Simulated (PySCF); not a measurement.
Predicted microwave data (PySCF 2.14.0, PBE0-D3(BJ)/def2-SVP geometry optimisation, gas phase) for one isomer of C6H12O3:

* Rotational constants: A = 4056, B = 751.1, C = 679.6 MHz
* Dipole components: |μa| = 2.54 D, |μb| = 1.69 D, |μc| = 0.11 D
* Inertial defect: -53.81 u·Å²
* κ: -0.96

Problem. Which structure is it? (One computed conformer of each.)
A. `[CH3:1][CH2:2][CH2:3][O:4][C:5](=[O:6])[C@H:7]([CH3:8])[OH:9]` with C1–C2–C3–O4 177°, C2–C3–O4–C5 84°, C3–O4–C5–O6 0°, O4–C5–C7–C8 -56°, C5–C7–O9–H -3° (propyl lactate)
B. `[CH3:1][CH2:2][O:3][CH2:4][CH2:5][O:6][C:7]([CH3:8])=[O:9]` with C1–C2–O3–C4 83°, C2–O3–C4–C5 92°, O3–C4–C5–O6 -175°, C4–C5–O6–C7 -84°, C5–O6–C7–C8 179°

Solution. A. It is CCCOC(=O)[C@H](C)O, a near-prolate asymmetric top, point group C1. The candidates at the same level (rigid rotor, commonest isotopes):

| SMILES | A (MHz) | B (MHz) | C (MHz) | μa (D) | μb (D) | μc (D) | Δ (u·Å²) | point group | rotor |
| --- | --- | --- | --- | --- | --- | --- | --- | --- | --- |
| CCCOC(=O)[C@H](C)O | 4056 | 751.1 | 679.6 | 2.54 | 1.69 | 0.11 | -53.81 | C1 | near-prolate asymmetric top |
| CCOCCOC(C)=O | 4702 | 609.9 | 591.7 | 0.47 | 2.80 | 0.49 | -82.05 | C1 | near-prolate asymmetric top |

`CCOCCOC(C)=O` has B 19 % too low. No structure here is proved a minimum.

Time and hardware: of two timed runs behind this (PBE0-D3(BJ)/def2-SVP geometry optimisation; inputs of 21 atoms), the shorter took 3.4 min of wall time and the longer 4.9 min, on one thread of Arm Neoverse N1 (where recorded). Some hosts were shared, so the times are rough.
